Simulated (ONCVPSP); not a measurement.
## PBE ONCV dataset for Pb, scalar-relativistic all-electron reference.

```json
{"Element": "lead", "Generator": "ONCVPSP 4.0.1", "Type": "optimised norm-conserving Vanderbilt (ONCV)", "Functional": "PBE", "Relativity": "scalar-relativistic", "Frozen core": "[Xe] 4f14 5d10", "Valence charge": "4", "Reference configuration": "6s2 6p2", "Partial waves": "6s: rc 1.95 bohr, ncon 4, nbas 8, qcut 3.2 1/bohr, 3 projectors, debl 1.6 Ha; 6p: rc 2.30 bohr, ncon 4, nbas 7, qcut 3.9 1/bohr, 3 projectors, debl 2.7 Ha; d scattering state at 0.05 Ha: rc 2.35 bohr, ncon 3, nbas 6, qcut 3.7 1/bohr, 2 projectors, debl 2.8 Ha", "Local potential": "polynomial inside 1.40 bohr (lpopt 5, dvloc0 1 Ha)", "Core correction": "none"}
```

All-electron outer shells of the reference configuration (PBE, scalar-relativistic, ld1.x):

```json
{"shell": "5p", "level (eV)": "-85.83", "outermost node (bohr)": "0.49", "outermost maximum (bohr)": "0.88"}
{"shell": "5d", "level (eV)": "-21.18", "outermost node (bohr)": "0.52", "outermost maximum (bohr)": "1.07"}
{"shell": "6s", "level (eV)": "-12.04", "outermost node (bohr)": "1.01", "outermost maximum (bohr)": "1.95"}
{"shell": "6p", "level (eV)": "-3.50", "outermost node (bohr)": "1.18", "outermost maximum (bohr)": "2.67"}
```

(1) Estimate the cutoffs (Ha) at which the residual kinetic energy of the hardest occupied pseudo-wave falls to 1 and 0.1 mHa per electron.

(2) What does a ghost test show?

(3) Which valence shell sets the plane-wave cutoff?

(4) Tests: 6s2 6p1; 6s2 6p0; 6s1 6p0; 6s1 6p2. Which has the largest error in its energy relative to the reference configuration, and how large is it?

Results:

(1) 11 Ha and 38 Ha. The cutoffs count occupied waves only; projector 3 of the p channel, the hardest unoccupied one, needs 48 Ha at the loose tolerance.

(2) Ghosts flagged at negative energy: d at -10.4 eV; GHOST(+) flagged for s at 33.2 eV, d at 107.4 eV, p at 127.8 eV, s at 298.2 eV, d at 564.9 eV. A true bound ghost makes a file unfit for plane-wave use.

(3) 6s: 11 Ha for 1 mHa per electron, against 5 Ha for 6p.

(4) 6s1 6p0, with +167 meV (all-electron minus pseudo) on +52.43 eV.

The ONCVPSP run behind this took 5.8 s of wall time on one thread (processor not recorded).
